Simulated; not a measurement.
`C=C[O][AlH][SnH3]` and `C=C[O][AlH2]` differ in one atom or group.

PBE0-D4/def2-TZVP geometries, multiplicity 1. Each molecule was computed in one conformer, which needn't be the lowest.

Elements past krypton have def2 core potentials.

| property | `C=C[O][AlH][SnH3]` |
| --- | --- |
| size of the dipole moment (ωB97M-V/def2-TZVPP) / D | 0.77 |
| LUMO energy (ωB97M-V/def2-TZVPP) / eV | -0.15 |
| size of the dipole moment (B3LYP/def2-TZVPP) / D | 0.75 |
| HOMO–LUMO gap (B3LYP/def2-TZVPP) / eV | 4.77 |
| HOMO energy (B3LYP/def2-TZVPP) / eV | -6.73 |
| HOMO energy (PBE0/def2-TZVPP) / eV | -6.94 |

(1) What does the change do to each property? (Best estimate.)

Results:

(1) The calculation gave: 
| property | `C=C[O][AlH2]` | shift |
| --- | --- | --- |
| size of the dipole moment (ωB97M-V/def2-TZVPP) / D | 1.04 | 0.27 |
| LUMO energy (ωB97M-V/def2-TZVPP) / eV | 0.30 | 0.45 |
| size of the dipole moment (B3LYP/def2-TZVPP) / D | 1.01 | 0.26 |
| HOMO–LUMO gap (B3LYP/def2-TZVPP) / eV | 5.06 | 0.29 |
| HOMO energy (B3LYP/def2-TZVPP) / eV | -6.57 | 0.16 |
| HOMO energy (PBE0/def2-TZVPP) / eV | -6.78 | 0.16 |

With PBE0 the HOMO rises by 0.16 eV and the LUMO rises by 0.49 eV, so the gap widens by about 0.33 eV. PBE moves the HOMO by 0.12 eV and ωB97M-V by 0.19 eV. Dipoles are sizes alone; their direction can turn.

B3LYP here is the variant with VWN-RPA as its local correlation; programs differ in this.

Positive LUMOs are unbound, so they and the gaps depend on the basis.

Wall-clock times of runs on species here (9 to 12 atoms): PBE0-D4/def2-TZVPP single point (2 runs), 2.9 to 3.2 s each on 2 threads, plus one NVIDIA H100 GPU for one of the runs; PBE0-D4/def2-TZVP vibrational analysis, 2.1 min on 2 threads. They ran on AMD EPYC 7R13 or Arm Neoverse V1. The hosts and some GPUs were shared, so the times are rough. The program was a development build.
